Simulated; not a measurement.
System: C₄H₅, charge -1, multiplicity 1. SMILES: [CH2-]C1=CC1
Structure (B3LYP-D3(BJ)/def2-TZVP minimum search):
```
C
C 1 1.3581
C 1 1.3750 2 155.70
H 2 1.0851 1 121.19 3 178.27
H 3 1.0859 1 128.01 2 54.87
H 2 1.0875 4 117.05 1 176.62
C 1 1.4923 2 139.97 4 -14.32
H 7 1.0967 1 122.08 2 80.55
H 7 1.1021 8 111.57 3 -154.05
```
Charge -1, spin multiplicity 1.

Computed values are from the program. Cores are frozen in the correlated levels unless marked. No spin-orbit coupling. Non-relativistic. CBS marks a two-point X^-3 extrapolation of the correlation energy; Hartree-Fock from the larger set. The bracket is a focal-point correction in the basis named.

Q: What is the zero-point energy at B3LYP-D3(BJ)/def2-TZVP, harmonic?

A: 181.0 kJ/mol.

Q: What is the total energy at RI-MP2/CBS(aug-cc-pVTZ,aug-cc-pVQZ)+[CCSD(T)-MP2]/aug-cc-pVTZ?

A: -155.1073 Eh.

Q: What is the T1 diagnostic at CCSD/aug-cc-pVTZ?

A: 0.015.

Q: What is the highest harmonic wavenumber at B3LYP-D3(BJ)/def2-TZVP?

A: 3146 cm⁻¹.

Q: What is the entropy, 298 K, 1 atm at B3LYP-D3(BJ)/def2-TZVP?

A: 65.8 cal/(mol K), RRHO.
